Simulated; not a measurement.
## Nudged elastic band run: C$_{2}$H$_{9}$BO

The input (input.yaml):

```yaml
crystal:
  periodic: [false, false, false]
  atoms:
    - { symbol: B, position_ang: [0.007865, -0.233005, -0.168966] }
    - { symbol: O, position_ang: [0.07313, -0.032716, 1.184524] }
    - { symbol: H, position_ang: [-0.804488, -0.044601, 1.595307] }
    - { symbol: C, position_ang: [1.378648, -0.263432, -0.949442] }
    - { symbol: H, position_ang: [1.563056, -1.27099, -1.350164] }
    - { symbol: H, position_ang: [1.359957, 0.404098, -1.821446] }
    - { symbol: H, position_ang: [2.232286, 0.009064, -0.320332] }
    - { symbol: C, position_ang: [-1.383603, -0.420807, -0.905479] }
    - { symbol: H, position_ang: [-2.246096, -0.528476, -0.234469] }
    - { symbol: H, position_ang: [-1.580045, 0.446377, -1.552312] }
    - { symbol: H, position_ang: [-1.367813, -1.29209, -1.573014] }
    - { symbol: H, position_ang: [-0.098437, 3.091543, 2.242723] }
    - { symbol: H, position_ang: [0.07724, 2.415734, 1.98717] }
basis:
  gaussian: { orbitals: "6-31G*" }
hamiltonian:
  xc: b3lyp
  dispersion: d4
neb:
  order_check: false
  images: 9
  f_tol: 0.05
  max_iterations: 60
  final_atoms:
    - { symbol: B, position_ang: [-0.07832607, 0.58434393, -0.2534313] }
    - { symbol: O, position_ang: [-0.13165397, 0.169204, 1.53466278] }
    - { symbol: H, position_ang: [-0.95412737, 0.57444684, 1.86014269] }
    - { symbol: C, position_ang: [1.3499394, 0.00804145, -0.67414472] }
    - { symbol: H, position_ang: [1.41991084, -1.08457329, -0.58423105] }
    - { symbol: H, position_ang: [1.53034406, 0.25039386, -1.73157697] }
    - { symbol: H, position_ang: [2.19481559, 0.44498447, -0.12069285] }
    - { symbol: C, position_ang: [-1.38935618, -0.15174369, -0.79130382] }
    - { symbol: H, position_ang: [-1.3403074, -1.24550993, -0.7010471] }
    - { symbol: H, position_ang: [-2.32379969, 0.18271229, -0.31557034] }
    - { symbol: H, position_ang: [-1.50501452, 0.07187175, -1.86180408] }
    - { symbol: H, position_ang: [-0.15299049, 1.79376419, -0.15998229] }
    - { symbol: H, position_ang: [0.59226581, 0.68276313, 1.93307904] }
  initial_path:
    images:
      - { positions_ang: [[0.007865, -0.233005, -0.168966], [0.07313, -0.032716, 1.184524], [-0.804488, -0.044601, 1.595307], [1.378648, -0.263432, -0.949442], [1.563056, -1.27099, -1.350164], [1.359957, 0.404098, -1.821446], [2.232286, 0.009064, -0.320332], [-1.383603, -0.420807, -0.905479], [-2.246096, -0.528476, -0.234469], [-1.580045, 0.446377, -1.552312], [-1.367813, -1.29209, -1.573014], [-0.098437, 3.091543, 2.242723], [0.07724, 2.415734, 1.98717]] }
      - { positions_ang: [[0.00572627, -0.18212005, -0.13041671], [0.05548736, 0.02771483, 1.30085408], [-0.82954752, -0.0263139, 1.70263231], [1.38056502, -0.23159015, -0.91088064], [1.59206724, -1.25019033, -1.2351366], [1.34073206, 0.37572288, -1.81654627], [2.21767846, 0.10819348, -0.30428769], [-1.38343237, -0.35232741, -0.88034288], [-2.18771255, -0.61519397, -0.27287893], [-1.66001208, 0.52532937, -1.36313037], [-1.32883956, -1.07040033, -1.63134332], [-0.0636729, 2.77028347, 1.85228072], [0.07266056, 2.20159109, 1.82329632]] }
      - { positions_ang: [[0.00358755, -0.1312351, -0.09186742], [0.03784472, 0.08814566, 1.41718416], [-0.85460704, -0.00802679, 1.80995762], [1.38248204, -0.19974829, -0.87231928], [1.62107848, -1.22939066, -1.1201092], [1.32150711, 0.34734777, -1.81164655], [2.20307092, 0.20732296, -0.28824339], [-1.38326174, -0.28384782, -0.85520677], [-2.12932911, -0.70191194, -0.31128886], [-1.73997915, 0.60428174, -1.17394874], [-1.28986612, -0.84871065, -1.68967264], [-0.02890879, 2.44902394, 1.46183844], [0.06808112, 1.98744818, 1.65942263]] }
      - { positions_ang: [[0.00144882, -0.08035015, -0.05331813], [0.02020209, 0.14857649, 1.53351424], [-0.87966656, 0.01026031, 1.91728293], [1.38439906, -0.16790644, -0.83375792], [1.65008972, -1.20859098, -1.00508181], [1.30228217, 0.31897265, -1.80674682], [2.18846338, 0.30645243, -0.27219908], [-1.38309112, -0.21536823, -0.83007065], [-2.07094566, -0.78862991, -0.34969878], [-1.81994623, 0.68323412, -0.98476712], [-1.25089268, -0.62702098, -1.74800196], [0.00585531, 2.12776441, 1.07139616], [0.06350168, 1.77330526, 1.49554895]] }
      - { positions_ang: [[-0.00068991, -0.0294652, -0.01476885], [0.00255945, 0.20900733, 1.64984432], [-0.90472607, 0.02854742, 2.02460824], [1.38631608, -0.13606459, -0.79519656], [1.67910096, -1.18779131, -0.89005441], [1.28305723, 0.29059754, -1.80184709], [2.17385584, 0.40558191, -0.25615478], [-1.38292049, -0.14688864, -0.80493453], [-2.01256222, -0.87534788, -0.38810871], [-1.8999133, 0.76218649, -0.79558549], [-1.21191924, -0.4053313, -1.80633129], [0.04061942, 1.80650488, 0.68095388], [0.05892224, 1.55916235, 1.33167527]] }
      - { positions_ang: [[-0.00282863, 0.02141975, 0.02378044], [-0.01508319, 0.26943816, 1.7661744], [-0.92978559, 0.04683452, 2.13193355], [1.3882331, -0.10422274, -0.7566352], [1.70811221, -1.16699164, -0.77502701], [1.26383229, 0.26222242, -1.79694737], [2.1592483, 0.50471139, -0.24011047], [-1.38274986, -0.07840905, -0.77979841], [-1.95417877, -0.96206584, -0.42651864], [-1.97988038, 0.84113886, -0.60640386], [-1.17294579, -0.18364163, -1.86466061], [0.07538352, 1.48524535, 0.2905116], [0.0543428, 1.34501944, 1.16780158]] }
      - { positions_ang: [[-0.01792812, 0.13400458, -0.0316619], [-0.03839735, 0.24939133, 1.71987207], [-0.93465395, 0.15235699, 2.07757538], [1.38057436, -0.0817699, -0.74013711], [1.65047193, -1.15050797, -0.73686782], [1.31713464, 0.25985671, -1.78387329], [2.16636176, 0.49276601, -0.21622695], [-1.38407112, -0.09307598, -0.78209949], [-1.8314045, -1.01875466, -0.48142433], [-2.04866424, 0.70945355, -0.54823716], [-1.23935954, -0.13253895, -1.8640893], [0.02970872, 1.54694912, 0.20041282], [0.1619274, 1.21256818, 1.32085708]] }
      - { positions_ang: [[-0.03302761, 0.24658942, -0.08710425], [-0.0617115, 0.2293445, 1.67356975], [-0.9395223, 0.25787945, 2.0232172], [1.37291562, -0.05931706, -0.72363901], [1.59283166, -1.1340243, -0.69870862], [1.370437, 0.257491, -1.77079921], [2.17347522, 0.48082062, -0.19234342], [-1.38539239, -0.10774291, -0.78440058], [-1.70863022, -1.07544348, -0.53633002], [-2.1174481, 0.57776823, -0.49007045], [-1.30577328, -0.08143628, -1.863518], [-0.01596608, 1.60865288, 0.11031404], [0.269512, 1.08011692, 1.47391257]] }
      - { positions_ang: [[-0.04812709, 0.35917426, -0.1425466], [-0.08502566, 0.20929767, 1.62726743], [-0.94439066, 0.36340192, 1.96885903], [1.36525688, -0.03686422, -0.70714092], [1.53519138, -1.11754063, -0.66054943], [1.42373935, 0.25512529, -1.75772513], [2.18058867, 0.46887524, -0.1684599], [-1.38671365, -0.12240984, -0.78670166], [-1.58585595, -1.1321323, -0.59123571], [-2.18623197, 0.44608292, -0.43190375], [-1.37218703, -0.0303336, -1.86294669], [-0.06164089, 1.67035665, 0.02021526], [0.37709661, 0.94766565, 1.62696806]] }
      - { positions_ang: [[-0.06322658, 0.47175909, -0.19798895], [-0.10833982, 0.18925083, 1.5809651], [-0.94925902, 0.46892438, 1.91450086], [1.35759814, -0.01441139, -0.69064282], [1.47755111, -1.10105696, -0.62239024], [1.47704171, 0.25275957, -1.74465105], [2.18770213, 0.45692986, -0.14457637], [-1.38803492, -0.13707676, -0.78900274], [-1.46308168, -1.18882112, -0.6461414], [-2.25501583, 0.3143976, -0.37373705], [-1.43860077, 0.02076907, -1.86237539], [-0.10731569, 1.73206042, -0.06988352], [0.48468121, 0.81521439, 1.78002355]] }
      - { positions_ang: [[-0.07832607, 0.58434393, -0.2534313], [-0.13165397, 0.169204, 1.53466278], [-0.95412737, 0.57444684, 1.86014269], [1.3499394, 0.00804145, -0.67414472], [1.41991084, -1.08457329, -0.58423105], [1.53034406, 0.25039386, -1.73157697], [2.19481559, 0.44498447, -0.12069285], [-1.38935618, -0.15174369, -0.79130382], [-1.3403074, -1.24550993, -0.7010471], [-2.32379969, 0.18271229, -0.31557034], [-1.50501452, 0.07187175, -1.86180408], [-0.15299049, 1.79376419, -0.15998229], [0.59226581, 0.68276313, 1.93307904]] }
```

Command:

```bash
$ dft run input.yaml --threads 1 --pin off --max-ram 2048MiB --backend cpu --events-out ev --progress --plain --runs-dir out
```

Output, in part (warnings, iteration lines, the closing report on the highest movable image, with atoms numbered from 0):

```
NEB end point (image 0): max|allowed force component| = 2.362e-2 eV/Å (the criterion of neb.relax_end_points is 1.000e-2)
NEB end point (image 10): max|allowed force component| = 2.196e-2 eV/Å (the criterion of neb.relax_end_points is 1.000e-2)
NEB iter   1: max|band force component| = 1.802e1 eV/Å  barrier→ = 3.4230 eV  barrier← = 2.2686 eV  Δτ_max = 0.2000 Å  (265 SCF iters)
NEB iter   2: max|band force component| = 2.999e0 eV/Å  barrier→ = 2.6063 eV  barrier← = 1.4519 eV  Δτ_max = 0.2000 Å  (238 SCF iters)
NEB iter   3: max|band force component| = 3.427e0 eV/Å  barrier→ = 2.3015 eV  barrier← = 1.1471 eV  Δτ_max = 0.1025 Å  (239 SCF iters)
NEB iter   4: max|band force component| = 2.082e0 eV/Å  barrier→ = 2.1296 eV  barrier← = 0.9752 eV  Δτ_max = 0.1006 Å  (218 SCF iters)
NEB iter   5: max|band force component| = 1.165e0 eV/Å  barrier→ = 2.1499 eV  barrier← = 0.9955 eV  Δτ_max = 0.1009 Å  (221 SCF iters)
NEB iter   6: max|band force component| = 9.449e-1 eV/Å  barrier→ = 2.1639 eV  barrier← = 1.0094 eV  CI = image 6  Δτ_max = 0.1970 Å  (219 SCF iters)
NEB iter   7: max|band force component| = 7.410e-1 eV/Å  barrier→ = 2.2221 eV  barrier← = 1.0676 eV  CI = image 6  Δτ_max = 0.1984 Å  (216 SCF iters)
NEB iter   8: max|band force component| = 4.339e-1 eV/Å  barrier→ = 2.1645 eV  barrier← = 1.0101 eV  CI = image 6  Δτ_max = 0.2000 Å  (216 SCF iters)
NEB iter   9: max|band force component| = 4.723e0 eV/Å  barrier→ = 2.1234 eV  barrier← = 0.9690 eV  CI = image 6  Δτ_max = 0.0998 Å  (217 SCF iters)
NEB iter  10: max|band force component| = 3.020e-1 eV/Å  barrier→ = 2.1111 eV  barrier← = 0.9566 eV  CI = image 6  Δτ_max = 0.1984 Å  (210 SCF iters)
NEB iter  11: max|band force component| = 3.620e-1 eV/Å  barrier→ = 2.0973 eV  barrier← = 0.9429 eV  CI = image 6  Δτ_max = 0.1003 Å  (220 SCF iters)
NEB iter  12: max|band force component| = 3.061e-1 eV/Å  barrier→ = 2.0949 eV  barrier← = 0.9404 eV  CI = image 6  Δτ_max = 0.0997 Å  (216 SCF iters)
NEB iter  13: max|band force component| = 1.944e-1 eV/Å  barrier→ = 2.0944 eV  barrier← = 0.9399 eV  CI = image 6  Δτ_max = 0.0998 Å  (213 SCF iters)
NEB iter  14: max|band force component| = 2.570e-1 eV/Å  barrier→ = 2.0943 eV  barrier← = 0.9399 eV  CI = image 6  Δτ_max = 0.0499 Å  (202 SCF iters)
NEB iter  15: max|band force component| = 1.063e-1 eV/Å  barrier→ = 2.0943 eV  barrier← = 0.9399 eV  CI = image 6  Δτ_max = 0.0990 Å  (200 SCF iters)
NEB iter  16: max|band force component| = 4.999e-2 eV/Å  barrier→ = 2.0943 eV  barrier← = 0.9399 eV  CI = image 6  Δτ_max = 0.0000 Å  (434 SCF iters)
Total energy: -4943.73410834 eV, -181.6788774980 hartree
Atom 0 at    -0.002783     0.342399    -0.004278 Å, force     0.002488    -0.003025     0.000695 eV/Å
Atom 1 at     0.112952    -0.167727     1.527798 Å, force    -0.000546    -0.000689    -0.001961 eV/Å
Atom 2 at    -0.760726    -0.490261     1.807289 Å, force     0.000127    -0.000347     0.000738 eV/Å
Atom 3 at     1.382338     0.158052    -0.747478 Å, force    -0.000131     0.000440     0.000232 eV/Å
Atom 4 at     1.533086    -0.904396    -0.985801 Å, force    -0.000124    -0.000298    -0.000345 eV/Å
Atom 5 at     1.412883     0.708838    -1.696126 Å, force     0.000222     0.000184    -0.000259 eV/Å
Atom 6 at     2.239829     0.480084    -0.145292 Å, force    -0.000033    -0.000003     0.000399 eV/Å
Atom 7 at    -1.385743    -0.052438    -0.679928 Å, force    -0.002718    -0.001949    -0.002396 eV/Å
Atom 8 at    -2.267454     0.163518    -0.060311 Å, force     0.000366     0.000390     0.000008 eV/Å
Atom 9 at    -1.530248     0.469451    -1.634060 Å, force     0.000456    -0.000130     0.001411 eV/Å
Atom 10 at    -1.398149    -1.128886    -0.904755 Å, force     0.000329     0.001442     0.000515 eV/Å
Atom 11 at    -0.094127     1.649788     0.414099 Å, force    -0.000567     0.001828    -0.000252 eV/Å
Atom 12 at    -0.030159     1.052276     1.242942 Å, force     0.000130     0.002157     0.001215 eV/Å
Dipole moment:    -0.305413     0.024836     0.169265 e Å
```

The forces met the threshold. The profile has 2 maxima (images 6, 9) with wells between them (image 7): this band takes more than one step, which may be the mechanism or a detour left from its start path. Neighbouring images differ by up to 1.5 eV, so the band resolves the path poorly. A vibrational analysis at the climbing image gives one clearly imaginary mode, 1383i cm⁻¹: a first-order saddle point. The orbitals stay closed-shell, which can raise the energy where a bond breaks towards radicals; this wasn't checked here.

Final band (atoms are numbered from 1 in the order of the input):

```
image  path coordinate (Å)  energy (eV)  H12–H13 (Å)  B1–H12 (Å)  O2–H13 (Å)
    0                 0.00         0.00         0.74        4.11        2.58
    1                 0.75         0.00         0.74        3.86        2.60
    2                 1.50         0.01         0.74        3.55        2.67
    3                 2.25         0.03         0.74        3.21        2.72
    4                 3.00         0.11         0.74        2.69        2.45
    5                 3.75         0.64         0.75        2.02        1.94
    6                 4.50         2.09         1.02        1.38        1.26
    7                 5.68         1.17         2.29        1.22        0.97
    8                 6.87         1.22         2.40        1.21        0.97
    9                 8.06         1.23         2.43        1.21        0.97
   10                 9.24         1.15         2.48        1.22        0.97
```

Run time: 8.1 min on 1 thread of Arm Neoverse V1, on a shared host, peak memory 0.16 GiB.
